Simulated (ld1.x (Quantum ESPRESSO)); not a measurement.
molybdenum: excitation energies, all-electron against PAW

ld1.x (Quantum ESPRESSO) 7.5 input, shortened:

```
&input
   title='Mo', zed=42., rel=1, dft='PBE', iswitch=3,
   config='[Kr] 4d5 5s0 5p0'
 /
 &inputp
   pseudotype=3, lpaw=.true., tm=.true., lloc=-1, rcloc=2.30,
   nlcc=.true., new_core_ps=.true., rcore=1.15,
   which_augfun='PSQ', rmatch_augfun_nc=.true.
 /
6
5S  1  0   0.00   0.00  2.15  2.45  0.0
5S  1  0   0.00   0.05  2.15  2.45  0.0
4P  2  1   6.00   0.00  1.65  1.85  0.0
5P  3  1   0.00   0.00  1.65  1.85  0.0
4D  3  2   5.00   0.00  1.55  1.75  0.0
4D  3  2   0.00  -0.35  1.55  1.75  0.0
 &test
   configts(1)='4p6 4d5 5s0 5p0'
 /
```

Energies are relative to the spin-unpolarised reference configuration 4p6 4d5 5s0 5p0; without spin polarisation the order of configurations can differ from experiment. Not all tests gave a result: 3 of 7 tests not solved or not reliable. Left out of the table: 4p6 4d5 5s1 5p0 (solver errors, printed error -2.8 eV); 4p6 4d4 5s1 5p1 (solver errors, printed error -5.5 eV); 4p6 4d4 5s2 5p0 (solver errors, printed error -5.7 eV).

Its overlap operator is not positive definite in a basis up to 400 Ry (lowest eigenvalue s -0.91), so the file is unfit for use: the generalised eigenproblem breaks down once the basis is large enough, and its test numbers describe a broken file.

```csv
valence configuration,charge,ΔE all-electron (eV),error AE − PS (meV)
4p6 4d4 5s0 5p0,+2,15.462,-7.0
4p6 4d3 5s0 5p0,+3,42.206,-51
4p6 4d2 5s0 5p0,+4,81.710,-175
4p6 4d5 5s0 5p1,0,-3.750,+0.8
```

Levels in the configuration 4p6 4d3 5s0 5p0:

```json
{"level": "4p", "all-electron (eV)": "-70.021", "pseudo (eV)": "-70.138"}
{"level": "4d", "all-electron (eV)": "-32.906", "pseudo (eV)": "-32.980"}
```

The ghost test of this file was not conclusive.

Timing: the calculation behind this took 4.5 s of wall time on one thread (processor not recorded).
